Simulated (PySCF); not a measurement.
Ligands exchanged one at a time, B N(CH3)2-I. All species are isolated molecules in the gas phase. One relaxed conformer stands for each flexible species; it need not be the lowest. Strings in code marks are SMILES.

The four lowest singlet excitations (Tamm–Dancoff). All values below come from ωB97X-D3(BJ)/def2-TZVP // B3LYP-D3(BJ)/def2-SVP in PySCF 2.14.0. Excitations are Tamm–Dancoff values on a coarser integration grid. The basis has no diffuse functions, so Rydberg states are missing or too high.

| state | energy (eV) | wavelength (nm) | oscillator strength |
|---|---|---|---|
| S1 | 6.41 | 193 | 0.061 |
| S2 | 6.51 | 191 | 0.169 |
| S3 | 6.59 | 188 | 0.002 |
| S4 | 6.60 | 188 | 0.024 |

### Question
Identify which member gives these states.
A. `CN(C)B(N(C)C)N(C)C`
B. `CN(C)B(I)I` (C–N–B–I torsion 0°)
C. `IB(I)I`
D. `CN(C)B(I)N(C)C` (C–N–B–I torsion 150°, I–B–N–C torsion -24°)

### Answer
D, `CN(C)B(I)N(C)C` (C–N–B–I torsion 150°, I–B–N–C torsion -24°)
